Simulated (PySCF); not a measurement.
Field gradients from PBE0/pcSseg-1 densities (PySCF, non-relativistic) at GFN2-xTB geometries, isolated species, one conformer each; χzz is the principal value of largest magnitude, with Q(14N) = 0.02044 b, Q(35Cl) = −0.0817 b. GFN2-xTB bond lengths can be off by several hundredths of an ångström, more for odd bonds, and the gradients follow them. With a basis this small, the couplings can be 20 % off.

These 14N couplings (χzz in MHz, η) are listed in rising order: (-5.582, 0.03); (-5.001, 0.49); (-4.446, 0.13). Assign them to: the cyano nitrogen of `N#C[SiH2]S[SiH2][SiH2][SiH3]`; the nitrile nitrogen of `CCC1=C[C@@H](C#N)[SiH2]1`; the imine nitrogen of `[H]/N=C\C(=C)C#C[SiH2]C`.

-5.582 MHz, η 0.03: the cyano nitrogen of `N#C[SiH2]S[SiH2][SiH2][SiH3]`; -5.001 MHz, η 0.49: the imine nitrogen of `[H]/N=C\C(=C)C#C[SiH2]C`; -4.446 MHz, η 0.13: the nitrile nitrogen of `CCC1=C[C@@H](C#N)[SiH2]1`.

Question: Rank these 35Cl sites by the size of the quadrupole coupling, smallest first.
A. The alkyl chlorine of `CC#C/C([SiH3])=C(\C)C(Cl)Cl`
B. The silicon-bound chlorine of `CC#C[C@@H]1C=CCC[Si@@H]1Cl`
C. Cl7 (alkyl chlorine) in `[CH3:1][C:2]#[C:3][C@@H:4]([Cl:5])[C@H:6]([Cl:7])[C@H:8]1[CH2:9][SiH2:10]1`

Answer: B (40.41 MHz), C (73.13 MHz), A (78.88 MHz).

All sites together:

| nucleus | site | Vzz (au) | η | χzz (MHz) |
| --- | --- | --- | --- | --- |
| 14N | the cyano nitrogen of N#C[SiH2]S[SiH2][SiH2][SiH3] | -1.162 | 0.03 | -5.582 |
| 14N | the nitrile nitrogen of CCC1=C[C@@H](C#N)[SiH2]1 | -0.926 | 0.13 | -4.446 |
| 14N | the imine nitrogen of [H]/N=C\C(=C)C#C[SiH2]C | -1.041 | 0.49 | -5.001 |
| 35Cl | the alkyl chlorine of CC#C/C([SiH3])=C(\C)C(Cl)Cl | 4.109 | 0.03 | -78.88 |
| 35Cl | the silicon-bound chlorine of CC#C[C@@H]1C=CCC[Si@@H]1Cl | 2.105 | 0.06 | -40.41 |
| 35Cl | Cl7 (alkyl chlorine) in [CH3:1][C:2]#[C:3][C@@H:4]([Cl:5])[C@H:6]([Cl:7])[C@H:8]1[CH2:9][SiH2:10]1 | 3.810 | 0.03 | -73.13 |

Cost: 6 timed runs behind this (PBE0/pcSseg-1 NMR shielding; inputs of 16 to 21 atoms) took 53 s to 2.3 min of wall time each (median 1.8 min), on one thread of Arm Neoverse N1 or Intel Xeon at 2.5 GHz. The hosts were shared, so the times are rough.
